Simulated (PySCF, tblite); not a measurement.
Isomers of C10H9Cl, one GFN2-xTB conformer each. Single-point energies are computed at PBE0/pcSseg-1 (PySCF, gas phase, no added dispersion term), electronic only.

```json
{"SMILES": "C#Cc1cccc(Cl)c1CC", "GFN2-xTB relative energy (kJ/mol)": "164.4"}
{"SMILES": "CC1=CCc2cc(Cl)ccc21", "GFN2-xTB relative energy (kJ/mol)": "0.0"}
```

Conformers: `[CH:1]#[C:2][c:3]1[cH:4][cH:5][cH:6][c:7]([Cl:8])[c:9]1[CH2:10][CH3:11]` with C7–C9–C10–C11 88°.

Q: What does PBE0/pcSseg-1 give for the same structures?

A: 
| SMILES | PBE0/pcSseg-1 E (Eh) | PBE0/pcSseg-1 (kJ/mol) | GFN2-xTB (kJ/mol) | point group |
| --- | --- | --- | --- | --- |
| CC1=CCc2cc(Cl)ccc21 | -846.00090 | 0.0 | 0.0 | Cs |
| C#Cc1cccc(Cl)c1CC | -845.93471 | 173.8 | 164.4 | C1 |

Both levels put the same isomer lowest. As drawn, the lower has a C=C bond outside aromatic rings, which the higher lacks; the higher has a C≡C bond, which the lower lacks.

Q: Which frontier levels, dipoles and rotational constants go with these structures?

A: 
```tsv
SMILES	HOMO (eV, PBE0/pcSseg-1)	LUMO (eV)	dipole (D)	A, B, C (MHz)
CC1=CCc2cc(Cl)ccc21	-6.31	-0.83	2.50	2530, 566.6, 465.6
C#Cc1cccc(Cl)c1CC	-7.04	-1.23	1.15	1387, 843.8, 551.8
```

Q: What happens when harmonic zero-point energies from GFN2-xTB frequencies are added?

A: 
| SMILES | ZPE (kJ/mol) | electronic (kJ/mol) | with ZPE (kJ/mol) |
| --- | --- | --- | --- |
| CC1=CCc2cc(Cl)ccc21 | 406.0 | 0.0 | 0.0 |
| C#Cc1cccc(Cl)c1CC | 400.6 | 173.8 | 168.4 |

The zero-point energies span 5.4 kJ/mol. The order is unchanged.

Wall-clock times with 20 atoms in the input: PBE0/pcSseg-1 NMR shielding in PySCF (2 runs), 60 s to 1.7 min each. They ran on one thread of Arm Neoverse N1 or Arm Neoverse V2. Each time covers all that its run computed. The hosts were shared with other jobs.
